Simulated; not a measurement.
The plutonium ion Pu90+, 4 electrons, occupied as [He] 2s2. Method: Dirac Kohn-Sham, relativistic LDA (MacDonald-Vosko exchange, VWN5 correlation), spin-unpolarised, spherical densities, finite nucleus; Fermi nuclear charge, rms radius 5.8948 fm; computed with a radial shooting solver on a logarithmic mesh with Libxc functionals.

Normalised radial functions P(r) = r R(r) (large component), r in bohr:

| r | 1s1/2 |
|---|---|
| 0.0007715 | 2.5068 |
| 0.0009349 | 2.8435 |
| 0.001124 | 3.1980 |
| 0.001351 | 3.5833 |
| 0.001624 | 3.9973 |
| 0.001952 | 4.4359 |
| 0.002365 | 4.9120 |
| 0.002842 | 5.3747 |
| 0.003417 | 5.8282 |
| 0.004107 | 6.2520 |
| 0.004936 | 6.6203 |
| 0.005981 | 6.9116 |
| 0.00719 | 7.0658 |
| 0.008642 | 7.0617 |
| 0.01039 | 6.8682 |
| 0.01259 | 6.4427 |
| 0.01513 | 5.8198 |
| 0.01819 | 5.0126 |
| 0.02186 | 4.0773 |
| 0.02628 | 3.0960 |
| 0.03184 | 2.1265 |
| 0.03827 | 1.3397 |
| 0.046 | 0.7484 |
| 0.05529 | 0.3618 |
| 0.06646 | 0.1470 |
| 0.08053 | 0.0459 |
| 0.0968 | 0.0116 |
| 0.1164 | 0.0022 |
| 0.1399 | 0.0003 |
| 0.1681 | 0.0000 |

1s1/2: eigenvalue -133971 eV, 0 radial nodes, <r> = 0.0133 bohr, 90 % of the charge inside 0.0246 bohr.

Timing: the calculation behind this took 0.02 s of wall time on one thread (processor not recorded).
